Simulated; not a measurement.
C₃H₉O₂Si, charge +1, singlet, geometry from GFN2-xTB (a state made from the parent by changing its charge); CCSD(T)/STO-3G.

Here is a job for the program.
Input:
```yaml
crystal:
  periodic: [false, false, false]
  atoms:
    - {symbol: C, position_ang: [-2.44274558, -1.08809767, 0.03961529]}
    - {symbol: O, position_ang: [-1.06054902, -0.77186697, -0.02059282]}
    - {symbol: Si, position_ang: [-0.01313020, 0.39409487, 0.04503691]}
    - {symbol: C, position_ang: [-0.26510611, 2.22953289, 0.26665799]}
    - {symbol: O, position_ang: [1.48864637, -0.00330412, -0.09535812]}
    - {symbol: C, position_ang: [2.39692074, -1.07912590, -0.27804020]}
    - {symbol: H, position_ang: [-3.01003715, -0.46201065, -0.64712299]}
    - {symbol: H, position_ang: [-2.54392873, -2.13406261, -0.24756349]}
    - {symbol: H, position_ang: [-2.80999092, -0.95053070, 1.05582965]}
    - {symbol: H, position_ang: [0.08715848, 2.78198290, -0.60481628]}
    - {symbol: H, position_ang: [-1.31341876, 2.48184224, 0.42192258]}
    - {symbol: H, position_ang: [0.30129935, 2.60198311, 1.12054823]}
    - {symbol: H, position_ang: [3.10954147, -1.05419355, 0.54588751]}
    - {symbol: H, position_ang: [2.92172128, -0.91769704, -1.21926212]}
    - {symbol: H, position_ang: [1.88228444, -2.03712884, -0.29773090]}
basis:
  gaussian:
    orbitals: STO-3G
total_charge: 1
magnetization: {spin_polarized: false}
correlation: {method: ccsd_t, electrons: outside_noble_gas}
accuracy: high
```

Problem. Predict the main parts of the log of this run.

Solution. 
```
Functional definition: HF
904 factors; integrals over basis functions are off by at most 5.6e-9 eV
mean field evaluation 1: about -14979.5482 eV, gradient 3.1e1 eV
mean field evaluation 2: about -14979.8050 eV, gradient 3.1e1 eV
mean field evaluation 4: about -14983.1470 eV, gradient 1.6e0 eV
mean field evaluation 8: about -14983.1573 eV, gradient 2.5e-4 eV
mean field evaluation 16: about -14982.8952 eV, gradient 1.6e0 eV
mean field -14983.15726030 eV, -550.6208733672 hartree, gradient 1.8e-8 eV, S^2 0.000000; 0 other end points of the search recorded, 0 dependent functions left out
10 core orbitals not correlated
reference -14983.15726030 eV, -550.6208733672 hartree; 18, 18 occupied and 15, 15 virtual orbitals, 904 factors
second order -7.57082883 eV of doubles, -0.00000000 eV of singles
cycle   1  -8.59222820 eV  change    -1.0e0 eV  update   1.4e-1
cycle   2  -9.22435304 eV  change   -6.3e-1 eV  update   4.4e-2
cycle   3  -9.44236419 eV  change   -2.2e-1 eV  update   2.6e-2
cycle   4  -9.44901808 eV  change   -6.7e-3 eV  update   5.2e-3
cycle   5  -9.44556279 eV  change    3.5e-3 eV  update   1.8e-3
cycle   6  -9.44390105 eV  change    1.7e-3 eV  update   5.5e-4
cycle   7  -9.44354234 eV  change    3.6e-4 eV  update   1.8e-4
cycle   8  -9.44348634 eV  change    5.6e-5 eV  update   7.9e-5
cycle   9  -9.44353081 eV  change   -4.4e-5 eV  update   2.7e-5
cycle  10  -9.44354253 eV  change   -1.2e-5 eV  update   1.3e-5
cycle  11  -9.44354609 eV  change   -3.6e-6 eV  update   4.8e-6
cycle  12  -9.44354645 eV  change   -3.6e-7 eV  update   1.4e-6
cycle  13  -9.44354761 eV  change   -1.2e-6 eV  update   5.8e-7
cycle  14  -9.44354867 eV  change   -1.1e-6 eV  update   2.5e-7
cycle  15  -9.44354881 eV  change   -1.4e-7 eV  update   9.4e-8
cycle  16  -9.44354875 eV  change    6.0e-8 eV  update   4.3e-8
cycle  17  -9.44354784 eV  change    9.1e-7 eV  update   1.6e-7
cycle  18  -9.44354761 eV  change    2.3e-7 eV  update   4.9e-8
cycle  19  -9.44354755 eV  change    6.1e-8 eV  update   1.7e-8
cycle  20  -9.44354754 eV  change    1.4e-8 eV  update   5.7e-9
cycle  21  -9.44354754 eV  change   3.1e-10 eV  update   1.8e-9
perturbative correction -0.31378776 eV, -0.0115314873 hartree
Total energy: -14992.91459559 eV, -550.9794488255 hartree
```
